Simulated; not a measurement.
A set of 12 reactions (ligand exchange), with CCSD(T)/CBS values in kJ/mol:

| reaction | ΔE |
| --- | --- |
| `BNCS` + `CNCN` → `BN(C)CN` + `NCS` | 0.8 |
| `[BH2][GeH]1[O]C[O]1` + CH₃SH → `BSC` + `C1[O][GeH2][O]1` | -115.2 |
| `[F][Al]([F])[SiH3]` + HCl → `[F][Al]([SiH3])[Cl]` + H–F | 20.7 |
| `[TeH]B1CS1` + `[NH2][GaH2]` → `[GaH2][NH]B1CS1` + H₂Te | -40.6 |
| `F[Si](F)(Cl)O[SiH3]` + `O[SiH3]` → `F[Si](F)(O[SiH3])O[SiH3]` + HCl | -39.7 |
| `C=C[Si](O)(O)O[SiH3]` + `O[SiH](O)S` → `O[SiH](O)S[SiH3]` + `C=C[Si](O)(O)O` | 38.4 |
| `CO[Si](N)(F)Cl` + NH₃ → `N[Si](N)(F)Cl` + CH₃OH | 41.8 |
| `C[O][GeH2][C]#N` + HCl → `C[O][GeH2][Cl]` + `C#N` | -53.5 |
| `CO[SiH2]C#N` + HCl → `N#C[SiH2]Cl` + CH₃OH | 9.4 |
| `ClB1C[SiH]1[GeH3]` + `C=C[SiH2]S` → `C=C[SiH2][S][GeH3]` + `ClB1C[SiH2]1` | -24.4 |
| `[CH3][W](=[O])(=[O])[Cl]` + NH₃ → `[CH3][W]([NH2])(=[O])=[O]` + HCl | 48.0 |
| `CB(N)N` + H–F → `NB(N)F` + CH₄ | -134.8 |

Computed with an electronic-structure code on PBE0-D4/def2-TZVP structures; ΔE is electronic, products minus reactants. CCSD(T)/CBS adds triple-zeta CCSD(T) − MP2 to the extrapolated MP2 energy (def2 sets, frozen cores). This one scheme is used for every species. DFT in def2-TZVPP. B3LYP here is the variant with VWN-RPA as its local correlation; programs differ in this. def2 core potentials past Kr. For Ga, Ge, Te, W outer-core shells are correlated without core-valence functions, which leaves a few kJ/mol of doubt a bond. Scalar relativity is left out up to krypton. One conformer a species, not always the lowest.

(1) Give the mean, mean absolute and largest difference (level minus CCSD(T)/CBS, kJ/mol) for: PBE-D4, PBE0-D4, B3LYP-D4, ωB97X-V, ωB97M-V, PBE, PBE0, B3LYP, MP2/def2-TZVPP, HF/def2-QZVPP, MP2/def2-QZVPP, SCS-MP2/def2-QZVPP, HF/CBS(def2), MP2/CBS(def2). (An estimate is asked.)

The largest T1 diagnostic in the set is 0.023, for `[CH3][W](=[O])(=[O])[Cl]` (customary mark 0.02).

CCSD(T)/CBS is a level of theory with its own doubt, and the functionals carry their triple-zeta basis error, so these figures describe this set and don't rank the functionals.

Answers

(1) Computed: 
```csv
level,mean,mean absolute,largest
PBE-D4,-1.3,5.2,-14.7
PBE0-D4,-2.3,4.6,-10.4
B3LYP-D4,-1.4,4.0,-12.6
ωB97X-V,-1.4,3.2,-10.7
ωB97M-V,-2.2,3.6,-12.7
PBE,-0.6,6.6,17.5
PBE0,-1.8,5.7,11.6
B3LYP,-0.3,5.9,-16.8
MP2/def2-TZVPP,0.4,2.8,11.7
HF/def2-QZVPP,-2.0,11.7,-31.1
MP2/def2-QZVPP,0.6,3.3,13.7
SCS-MP2/def2-QZVPP,0.7,2.9,9.5
HF/CBS(def2),-2.0,11.8,-31.1
MP2/CBS(def2),0.5,4.5,14.6
```

Wall-clock times of runs on species here (2 to 15 atoms): PBE-D4/def2-TZVPP single point (41 runs), 0.2 to 8.5 s each on 2 to 4 threads, plus one NVIDIA H100 GPU for 3 of the runs; CCSD(T)/def2-QZVPP single point (9 runs), 0.75 to 87 s each on 2 to 4 threads; MP2/def2-QZVPP single point (32 runs), 3.9 to 36 s each on 2 to 4 threads, plus one NVIDIA H100 GPU for 4 of the runs; PBE0-D4/def2-TZVP vibrational analysis (36 runs), 1.2 s to 3.7 min each on 2 to 4 threads, plus one NVIDIA H100 GPU for 2 of the runs. They ran on various AMD EPYC, Arm Neoverse and Intel Xeon processors (where recorded). Some hosts and some GPUs were shared, and the program was a development build.
